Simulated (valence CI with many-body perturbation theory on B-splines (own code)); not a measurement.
# E1 line list for Cm14+

Method: configuration interaction combined with many-body perturbation theory (CI+MBPT): four valence electrons over a frozen Dirac-Fock core [Xe] 4f14 5d10, radial functions for each j: 8 s, 8 p, 9 d, 9 f, 6 g, 3 h, 2 i, with the one-electron correlation potential Σ1 (screened to all orders), the two-electron term Σ2, the three-electron term Σ3, Breit, model QED; selected single and double excitations, second order for the rest, scaled by the run's own slope (own B-spline code, finite nucleus).

No measured levels were compared; by estimate terms of the open shell hold to a few per cent of their energy, and close levels can change places; configurations with another count of f electrons can be misplaced by thousands of cm⁻¹. Core correlation moves these levels by up to 30000 cm⁻¹, and in measured spectra 5 to 20 % of such shifts remained as error; rates that hang on mixing are uncertain with them.

Lines 51 to 100 of 232 in falling wavelength, among levels below 360540 cm⁻¹, chosen from the strongest by gf and those to the six lowest levels. Wavelengths and rates use the calculated energies, so an error of 3000 cm⁻¹ moves a line at 515.7 Å by 1.5 % and its rate by three times that or more. Electric multipoles are in the length gauge, E1 and E2 with the static RPA response of the core. Weak lines are less certain than strong ones. Lines between different terms over intervals too small for the method are left out, as are lines whose strength nearly cancels. Where a level lies close to another of its J and parity, the split of strength between their lines is uncertain. The highest levels of a list are the least certain.

Levels are named by their leading jj configuration (3d3/2^4 stands for four electrons in 3d with j = 3/2), which in mixed levels can hold well under half, so a name can repeat and another be missing. Letters in brackets count levels of one name in rising energy.

```
λ vac (Å)                           Upper                   Lower   A (s⁻¹)  log gf  Branch %
    515.7      (5f7/2^2 6s 6p1/2) J=2 [b]      (5f7/2^2 6s^2) J=2  2.47e+08   -1.31      17.1
    515.4  (5f5/2 5f7/2 6s 6p1/2) J=4 [d]      (5f7/2^2 6s^2) J=4  1.21e+08   -1.36       5.4
    514.2  (5f5/2 5f7/2 6s 6p1/2) J=3 [b]  (5f5/2 5f7/2 6s^2) J=2  2.54e+07   -2.15       1.2
    513.8          (5f5/2^2 6s 6p1/2) J=5      (5f5/2^2 6s^2) J=4  9.59e+08   -0.38      92.1
    513.8      (5f5/2^2 6s 6p1/2) J=3 [a]      (5f5/2^2 6s^2) J=2  3.84e+07   -1.97       2.1
    512.9      (5f5/2^2 6s 6p1/2) J=1 [b]  (5f5/2 5f7/2 6s^2) J=1  4.41e+08   -1.28      23.1
    512.7  (5f5/2 5f7/2 6s 6p1/2) J=5 [b]      (5f7/2^2 6s^2) J=6  3.29e+07   -1.85       1.8
    512.4          (5f7/2^2 6s 6p1/2) J=4      (5f7/2^2 6s^2) J=4  2.07e+08   -1.14      16.8
    511.7          (5f5/2 6s 6p1/2^2) J=3  (5f7/2 6s^2 6p1/2) J=3  1.11e+08   -1.52       3.3
    511.2  (5f5/2 5f7/2 6s 6p1/2) J=6 [a]  (5f5/2 5f7/2 6s^2) J=5  7.91e+08   -0.39      99.9
    510.9  (5f5/2 5f7/2 6s 6p1/2) J=3 [c]      (5f7/2^2 6s^2) J=4  6.21e+07   -1.77       3.0
    508.1  (5f5/2 5f7/2 6s 6p1/2) J=5 [d]  (5f5/2 5f7/2 6s^2) J=6  1.16e+08   -1.31       5.6
    507.0  (5f5/2 5f7/2 6s 6p1/2) J=2 [c]  (5f5/2 5f7/2 6s^2) J=1  4.97e+08   -1.02      34.5
    505.8  (5f5/2 5f7/2 6s 6p1/2) J=2 [a]  (5f5/2 5f7/2 6s^2) J=3  2.88e+08   -1.26      64.1
    503.9  (5f5/2 5f7/2 6s 6p1/2) J=6 [d]  (5f5/2 5f7/2 6s^2) J=6  3.09e+08   -0.82      14.4
    503.8  (5f5/2 5f7/2 6s 6p1/2) J=2 [b]  (5f5/2 5f7/2 6s^2) J=2  3.00e+08   -1.24      20.5
    503.7      (5f5/2^2 6s 6p1/2) J=1 [b]      (5f5/2^2 6s^2) J=0  1.28e+09   -0.84      66.9
    503.0      (5f5/2^2 6s 6p1/2) J=1 [a]      (5f5/2^2 6s^2) J=2  1.78e+09   -0.69      82.9
    501.2  (5f5/2 5f7/2 6s 6p1/2) J=3 [c]  (5f5/2 5f7/2 6s^2) J=2  2.73e+08   -1.14      13.4
    500.3  (5f5/2 5f7/2 6s 6p1/2) J=5 [b]  (5f5/2 5f7/2 6s^2) J=4  8.34e+08   -0.46      44.5
    499.9      (5f5/2^2 6s 6p1/2) J=2 [b]      (5f5/2^2 6s^2) J=2  1.44e+09   -0.57      83.2
    499.7  (5f5/2 5f7/2 6s 6p1/2) J=4 [b]  (5f5/2 5f7/2 6s^2) J=4  2.81e+08   -1.02      24.3
    499.0      (5f5/2 5f7/2 6s 6p1/2) J=7      (5f7/2^2 6s^2) J=6  1.62e+09   -0.04      99.7
    497.7  (5f5/2 5f7/2 6s 6p1/2) J=4 [b]  (5f5/2 5f7/2 6s^2) J=3  4.69e+08   -0.80      40.6
    495.0  (5f5/2 5f7/2 6s 6p1/2) J=3 [a]      (5f5/2^2 6s^2) J=4  6.52e+07   -1.78      10.8
    494.3  (5f5/2 5f7/2 6s 6p1/2) J=2 [c]  (5f5/2 5f7/2 6s^2) J=2  7.63e+08   -0.85      53.0
    493.3      (5f7/2^2 6s 6p1/2) J=2 [a]  (5f5/2 5f7/2 6s^2) J=1  3.80e+08   -1.16      32.0
    493.1  (5f5/2 5f7/2 6s 6p1/2) J=5 [c]  (5f5/2 5f7/2 6s^2) J=4  6.13e+08   -0.61      26.7
    492.5  (5f5/2 5f7/2 6s 6p1/2) J=3 [d]      (5f7/2^2 6s^2) J=4  9.42e+07   -1.62       4.2
    492.1          (5f5/2 6s 6p1/2^2) J=2  (5f5/2 6s^2 6p1/2) J=2  9.06e+08   -0.78      27.9
    491.7      (5f5/2^2 6s 6p1/2) J=3 [a]      (5f5/2^2 6s^2) J=4  1.52e+09   -0.41      84.4
    491.4          (5f7/2^2 6s 6p1/2) J=7  (5f5/2 5f7/2 6s^2) J=6  1.65e+09   -0.05      99.8
    490.5  (5f5/2 5f7/2 6s 6p1/2) J=4 [c]  (5f5/2 5f7/2 6s^2) J=4  9.07e+08   -0.53      55.9
    490.3  (5f5/2 5f7/2 6s 6p1/2) J=5 [d]      (5f7/2^2 6s^2) J=4  3.18e+07   -1.90       1.6
    489.1      (5f5/2^2 6s 6p1/2) J=3 [b]      (5f5/2^2 6s^2) J=2  1.08e+09   -0.57      61.2
    488.6  (5f5/2 5f7/2 6s 6p1/2) J=4 [c]  (5f5/2 5f7/2 6s^2) J=3  5.53e+08   -0.75      34.1
    488.1  (5f5/2 5f7/2 6s 6p1/2) J=4 [a]      (5f5/2^2 6s^2) J=4  6.90e+08   -0.65      57.1
    488.1  (5f5/2 5f7/2 6s 6p1/2) J=6 [b]  (5f5/2 5f7/2 6s^2) J=5  7.40e+08   -0.46      61.9
    486.6  (5f5/2 5f7/2 6s 6p1/2) J=5 [a]      (5f5/2^2 6s^2) J=4  6.05e+08   -0.63      59.8
    486.5  (5f5/2 5f7/2 6s 6p1/2) J=6 [c]      (5f7/2^2 6s^2) J=6  4.58e+08   -0.68      87.6
    486.3  (5f5/2 5f7/2 6s 6p1/2) J=3 [b]  (5f5/2 5f7/2 6s^2) J=4  3.34e+08   -1.08      15.1
    485.3          (5f7/2^2 6s 6p1/2) J=5      (5f7/2^2 6s^2) J=4  1.73e+09   -0.17      91.5
    484.5  (5f5/2 5f7/2 6s 6p1/2) J=5 [b]  (5f5/2 5f7/2 6s^2) J=5  8.58e+08   -0.48      45.8
    484.4  (5f5/2 5f7/2 6s 6p1/2) J=3 [b]  (5f5/2 5f7/2 6s^2) J=3  1.18e+09   -0.54      53.6
    484.4  (5f5/2 5f7/2 6s 6p1/2) J=1 [b]  (5f5/2 5f7/2 6s^2) J=2  1.95e+09   -0.69      64.3
    483.9  (5f5/2 5f7/2 6s 6p1/2) J=4 [b]  (5f5/2 5f7/2 6s^2) J=5  1.89e+08   -1.22      16.4
    483.5  (5f5/2 5f7/2 6s 6p1/2) J=3 [d]  (5f5/2 5f7/2 6s^2) J=2  1.25e+09   -0.51      55.4
    483.3      (5f5/2^2 6s 6p1/2) J=4 [b]      (5f5/2^2 6s^2) J=4  7.31e+08   -0.64      76.3
    482.0          (5f5/2 6s 6p1/2^2) J=3  (5f5/2 6s^2 6p1/2) J=2  1.56e+09   -0.42      45.8
    481.2      (5f7/2^2 6s 6p1/2) J=2 [a]  (5f5/2 5f7/2 6s^2) J=2  3.75e+07   -2.19       3.2
```

Problem. How does gf follow from A for the line at 505.8 Å?

Solution. gf = 1.4992 × (2J+1)_upper × A / σ², with σ = 197709 cm⁻¹ and 2J+1 = 5: gf = 0.0553.

Timing: the calculation behind this took 7.3 min (wall time) on one thread of Intel Xeon at 2.3 GHz. The host was shared with other jobs, which can slow a run.
